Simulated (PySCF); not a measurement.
Isomers of C12H14.

All values: PBE0/pcSseg-1 (PySCF) at PBE0-D3(BJ)/def2-SVP geometries, gas phase, one conformer each.

Question: Rank by dipole moment, highest first.
A. `C#C[C@@H]1C[C@]2(C#CC)C[C@H]1[C@@H]2C`
B. `[cH:1]1[cH:2][c:3]2[c:4]([c:5]([CH:6]3[CH2:7][CH2:8][CH2:9][CH2:10]3)[cH:11]1)[CH2:12]2` with C4–C5–C6–C7 43°, C5–C6–C7–C8 -112°, C6–C7–C8–C9 -33°, C7–C8–C9–C10 43°, C8–C9–C10–C6 -36°
C. `[CH:1]1=[CH:2][C@@H:3]2[C@@H:4]3[C:5]([CH:6]4[CH2:7][CH2:8][CH2:9]4)=[CH:10][C@H:11]1[C@H:12]23` with C4–C5–C6–C7 50°, C1–C2–C3–C4 55°, C2–C3–C4–C5 1°, C3–C4–C5–C6 119°, C5–C6–C7–C8 -142°

Answer: A (1.19 D), B (0.60 D), C (0.32 D).

Question: Rank by HOMO energy, highest first.
A. `[cH:1]1[cH:2][c:3]2[c:4]([c:5]([CH:6]3[CH2:7][CH2:8][CH2:9][CH2:10]3)[cH:11]1)[CH2:12]2` with C4–C5–C6–C7 43°, C5–C6–C7–C8 -112°, C6–C7–C8–C9 -33°, C7–C8–C9–C10 43°, C8–C9–C10–C6 -36°
B. `[CH:1]1=[CH:2][C@@H:3]2[C@@H:4]3[C:5]([CH:6]4[CH2:7][CH2:8][CH2:9]4)=[CH:10][C@H:11]1[C@H:12]23` with C4–C5–C6–C7 50°, C1–C2–C3–C4 55°, C2–C3–C4–C5 1°, C3–C4–C5–C6 119°, C5–C6–C7–C8 -142°
C. `[C@@H]1(C#C)C[C@@]2(C[C@H]1[C@@H]2C)C#CC`

Answer: B (-6.34 eV), A (-6.80 eV), C (-7.06 eV).

All values together:

| SMILES | μ (D) | HOMO (eV) | LUMO (eV) | lowest IAO charge (e) | highest IAO charge (e) | lowest Hirshfeld charge (e) | highest Hirshfeld charge (e) |
| --- | --- | --- | --- | --- | --- | --- | --- |
| c1cc2c(c(C3CCCC3)c1)C2 | 0.60 | -6.80 | -0.30 | -0.257 (C) | +0.153 (H) | -0.070 (C) | +0.049 (H) |
| C#C[C@@H](C=C)C1=C[C@H]2CC[C@@H]1C2 | 0.43 | -6.77 | 0.04 | -0.309 (C) | +0.200 (H) | -0.118 (C) | +0.094 (H) |
| C#C[C@@H]1C[C@]2(C#CC)C[C@H]1[C@@H]2C | 1.19 | -7.06 | 0.97 | -0.426 (C) | +0.198 (H) | -0.131 (C) | +0.090 (H) |
| C1=C[C@@H]2[C@@H]3C(C4CCC4)=C[C@H]1[C@H]23 | 0.32 | -6.34 | 0.11 | -0.260 (C) | +0.150 (H) | -0.072 (C) | +0.050 (H) |

Conformers: `[cH:1]1[cH:2][c:3]2[c:4]([c:5]([CH:6]3[CH2:7][CH2:8][CH2:9][CH2:10]3)[cH:11]1)[CH2:12]2` with C4–C5–C6–C7 43°, C5–C6–C7–C8 -112°, C6–C7–C8–C9 -33°, C7–C8–C9–C10 43°, C8–C9–C10–C6 -36°; `[CH:1]#[C:2][C@@H:3]([CH:4]=[CH2:5])[C:6]1=[CH:7][C@H:8]2[CH2:9][CH2:10][C@@H:11]1[CH2:12]2` with C2–C3–C4–C5 -124°, C2–C3–C6–C7 -132°; `[CH:1]1=[CH:2][C@@H:3]2[C@@H:4]3[C:5]([CH:6]4[CH2:7][CH2:8][CH2:9]4)=[CH:10][C@H:11]1[C@H:12]23` with C4–C5–C6–C7 50°, C1–C2–C3–C4 55°, C2–C3–C4–C5 1°, C3–C4–C5–C6 119°, C5–C6–C7–C8 -142°.

Time and hardware: 4 timed runs behind this (PBE0/pcSseg-1 NMR shielding; inputs of 26 atoms) took 42 to 59 s of wall time each, on 2 threads of various AMD EPYC and Intel Xeon processors. The hosts were shared with other jobs.
